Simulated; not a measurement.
Reactions of C3H6SeSi, SMILES `CC1=C([SiH3])[Se]1`.

Calculated with an electronic-structure code (gas phase, PBE0-D4/def2-TZVP geometries, no zero-point term in ΔE). CCSD(T)/CBS is the MP2 limit (def2-TZVPP, def2-QZVPP) plus CCSD(T) − MP2 in def2-TZVPP, frozen cores. This one scheme is used for every species. Functionals use def2-TZVPP. def2 core potentials past Kr. For Se, Sn outer-core shells are correlated without core-valence functions, which leaves a few kJ/mol of doubt a bond. Scalar relativity is left out up to krypton. One conformer a species, not always the lowest.

| reaction | CCSD/CBS(def2) (kJ/mol) | ωB97X-V (kJ/mol) | CCSD(T)/CBS(def2) (kJ/mol) |
| --- | --- | --- | --- |
| `CC1=C([SiH3])[Se]1` + `[NH2][SnH]([OH])[F]` → `[NH2][SnH]([F])[O][SiH3]` + `CC1=C[Se]1` | -66 | -65 | -63 |
| `CC1=C([SiH3])[Se]1` + `O[Si]O[SiH3]` → `[SiH3]O[Si]O[SiH3]` + `CC1=C[Se]1` | -58 | -56 | -54 |
| `CC1=C([SiH3])[Se]1` + `CBCl` → `CB([SiH3])Cl` + `CC1=C[Se]1` | 60 | 55 | 60 |
| `CC1=C([SiH3])[Se]1` + `[CH3][Al]([OH])[SiH3]` → `[CH3][Al]([SiH3])[O][SiH3]` + `CC1=C[Se]1` | -72 | -72 | -68 |
| `CC1=C([SiH3])[Se]1` + `O[Si]S` → `[SiH3]O[Si]S` + `CC1=C[Se]1` | -64 | -63 | -60 |
| `CC1=C([SiH3])[Se]1` + `C[S][Sn][OH]` → `C[S][Sn][O][SiH3]` + `CC1=C[Se]1` | -71 | -69 | -68 |

Largest T1 diagnostic: 0.016, for `C[S][Sn][OH]`.

Wall times of runs on species here (5 to 14 atoms): PBE0-D4/def2-TZVPP single point (14 runs), 1.9 to 8 s each on 2 to 4 threads, plus one NVIDIA H100 GPU for one of the runs; PBE0-D4/def2-TZVP vibrational analysis (11 runs), 52 s to 7.9 min each on 2 to 4 threads. They ran on various AMD EPYC, Arm Neoverse and Intel Xeon processors (where recorded). Some hosts and some GPUs were shared, and the program was a development build.
